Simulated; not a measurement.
Spin states of [PbI]+ ([I][Pb+]). Each multiplicity (1, 3) was relaxed separately, from its own r2SCANh/def2-TZVP with def2 ECPs geometry; that of the singlet:

```xyz
2

Pb    -0.8610    -0.6976    -0.7454
I      0.8610     0.6976     0.7454
```

Charge 1. Energies are electronic, without zero-point terms. Only these multiplicities were tried. The multiplicity alone is fixed; the spatial state is the one that the search reached.

What spin state does frozen-core CCSD(T)/def2-TZVP with def2 ECPs (restricted for the singlet, unrestricted otherwise) prefer here?

Singlet < triplet. The singlet lies lowest; the triplet follows 55.2 kcal/mol above it.

```
state    ΔE (kcal/mol)  <S²> of the reference  point group     bonding  Hessian
-------  -------------  ---------------------  -----------  ----------  -------
singlet            0.0                   0.00          C∞v  same bonds  minimum
triplet           55.2                   2.02          C∞v  same bonds  minimum
```

- singlet: Distances (Å): Pb1–I2 2.680.
- triplet: Distances (Å): Pb1–I2 3.162.

Frozen orbitals beyond the core potentials: 8. Spin–orbit coupling is left out, which matters for heavy atoms.
